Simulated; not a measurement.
Values are calculated unless marked as measured or tabulated.
The lithium ion Li2+, configuration 1s0.5 2p0.5 (fractional occupations, a model configuration). Level of theory: Dirac Kohn-Sham, BP86, spin-unpolarised, spherical densities, point nucleus; open shells fill j = l - 1/2 first (a radial shooting solver on a logarithmic mesh with Libxc functionals).

Normalised radial functions P(r) = r R(r) (large component), r in bohr:

r          2s1/2
0.03983   0.1194
0.04826   0.1409
0.05848   0.1653
0.07085   0.1925
0.08585   0.2221
0.104     0.2535
0.126     0.2852
0.1527    0.3153
0.1851    0.3405
0.2242    0.3569
0.2717    0.3590
0.3292    0.3405
0.4021    0.2923
0.4872    0.2122
0.5903    0.0957
0.7153   -0.0550
0.8667   -0.2310
1.05     -0.4144
1.272    -0.5792
1.542    -0.6942
1.868    -0.7315
2.263    -0.6782
2.743    -0.5470
3.323    -0.3764
4.026    -0.2164
4.879    -0.1018
5.911    -0.0376
7.163    -0.0104

2s1/2 (empty): eigenvalue -22.802 eV, 1 radial node at r = 0.670 bohr, <r> = 2.13 bohr, 90 % of the charge inside 3.24 bohr.

Run time: the calculation behind this needed 0.04 s of wall time on one thread (processor not recorded).
